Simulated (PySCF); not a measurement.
SiHFBr2, SMILES Br[SiH](F)Br. Heavy atoms are numbered as in [SiH:1]([F:2])([Br:3])[Br:4]. Hydrogens are named by the atom that carries them.

Coordinates come from a TPSSh-D3(BJ)/def2-SVP optimisation. The structure was generated by enumeration, and PubChem lists no compound with its InChIKey, so it may never have been made.

Method: PBE/def2-TZVP (PySCF).

Atomic charges (e), one atom of each kind:

| atom | Mulliken | meta-Löwdin | IAO |
|---|---|---|---|
| Si1 (SiH) | 0.54 | 0.96 | 1.04 |
| F2 | -0.25 | -0.46 | -0.50 |
| Br3 | -0.14 | -0.21 | -0.21 |
| H on Si1 | 0.00 | -0.08 | -0.12 |

Computed Mayer and Wiberg (Löwdin basis) orders of the bonds:
| bond | Mayer | Wiberg |
|---|---|---|
| Si1–F2 | 1.17 | 1.76 |
| Si1–Br3 | 1.23 | 1.86 |
| Si1–Br4 | 1.23 | 1.86 |
